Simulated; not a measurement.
Results of a calculation; reference values are marked as such.
Zr3+, 37 electrons, occupied as [Ar] 3d10 4s2 4p5.5 4d1 5s0.5 (fractional occupations, a model configuration). Level of theory: scalar-relativistic Kohn-Sham, PBE, spin-polarised, spherical densities, point nucleus; open shells are filled with parallel spins first (spin-orbit coupling, left out, can overturn this in heavy ions) (a radial shooting solver on a logarithmic mesh with Libxc functionals).

Local quantities along the radius. ELF = 1/(1 + alpha^2) is the electron localisation function; alpha = (tau - tau_W)/tau_unif compares the Pauli kinetic energy density with that of the uniform gas (summed over spins); r v_xc is r times the local exchange-correlation potential of spin up (hartree bohr); 4 pi r^2 rho is in e/bohr. tau is taken from the large components.

r (bohr),ELF,alpha,r v_xc,4 pi r^2 rho
0.001655,1.000,0.02094,-0.1016,1.740
0.002189,1.000,0.02140,-0.1173,2.848
0.00292,0.999,0.02254,-0.1392,4.660
0.003864,0.999,0.02455,-0.1667,7.381
0.005112,0.999,0.02787,-0.2011,11.41
0.006764,0.999,0.03331,-0.2430,17.08
0.009021,0.998,0.04281,-0.2937,24.74
0.01194,0.996,0.05944,-0.3489,33.53
0.01579,0.992,0.09164,-0.4063,42.27
0.0209,0.975,0.1606,-0.4600,48.62
0.02787,0.901,0.3306,-0.5030,50.18
0.03688,0.655,0.7255,-0.5279,46.69
0.04879,0.353,1.353,-0.5412,42.55
0.06456,0.337,1.403,-0.5897,44.60
0.08611,0.597,0.8222,-0.7364,54.63
0.1139,0.770,0.5458,-0.8579,61.63
0.1507,0.687,0.6746,-0.8878,54.32
0.1995,0.336,1.405,-0.8384,40.14
0.266,0.361,1.329,-0.9243,38.58
0.352,0.705,0.6475,-1.140,45.57
0.4657,0.769,0.5473,-1.185,38.65
0.6162,0.486,1.029,-1.018,20.44
0.8153,0.200,2.002,-0.8476,10.31
1.087,0.634,0.7590,-1.034,8.974
1.439,0.774,0.5397,-1.050,6.493
1.904,0.456,1.092,-0.8687,2.761
2.519,0.169,2.219,-0.6809,0.8586
3.36,0.212,1.929,-0.5159,0.2546
4.445,0.242,1.769,-0.4438,0.05279
5.882,0.074,3.537,-0.2697,0.004184

On this mesh the ELF has minima near r = 0.056, 0.23, 0.82, 2.9 bohr, which separate the shells, and maxima near 0.11 (0.77), 0.40 (0.77), 1.2 (0.77), 3.8 (0.25).

The calculation behind this took 0.27 s on one thread (processor not recorded).
